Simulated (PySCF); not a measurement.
How methods differ on the ionisation energy of Rf(85+)

Rf(85+) [Ar] 3d1 (2D) → Rf(86+) [Ar] (1S), as a difference of total energies. All numbers are calculated (PySCF 2.14, the spin-free X2C one-electron Hamiltonian (Gaussian nucleus), in an uncontracted even-tempered set (16 s from 32 bohr⁻², ratio 2.5; 13 p from 42 bohr⁻², ratio 2.5; 7 d from 42 bohr⁻², ratio 2.5; 4 f from 150 bohr⁻², ratio 2.7; 3 g from 220 bohr⁻², ratio 2.7)). Correlated levels: outer shells: [Ne] frozen; virtual orbitals above 40 to 60 times the deepest correlated orbital energy dropped. The calculations carry no spin-orbit coupling.

```json
{"method": "UHF", "ionisation energy (eV)": "12193.3"}
{"method": "LDA", "ionisation energy (eV)": "12192.3"}
{"method": "PBE", "ionisation energy (eV)": "12195.5"}
{"method": "PBE0", "ionisation energy (eV)": "12195.4"}
{"method": "r2SCAN", "ionisation energy (eV)": "12196.7"}
{"method": "r2SCAN0", "ionisation energy (eV)": "12196.3"}
{"method": "B2PLYP", "ionisation energy (eV)": "12195.3"}
{"method": "MP2 (outer shells)", "ionisation energy (eV)": "12193.2"}
{"method": "SCS-MP2 (outer shells)", "ionisation energy (eV)": "12193.2"}
```

A first-order spin-orbit estimate (lowest level to lowest level, LS coupling) adds 221.1 eV.

Breit and QED terms and the two-electron picture change are absent.

First order in ζ underestimates the shift of j = l − 1/2 levels at high Z.

For comparison: 12410 ± 220 eV (theoretical estimate listed by NIST; NIST Atomic Spectra Database, ionization energies).
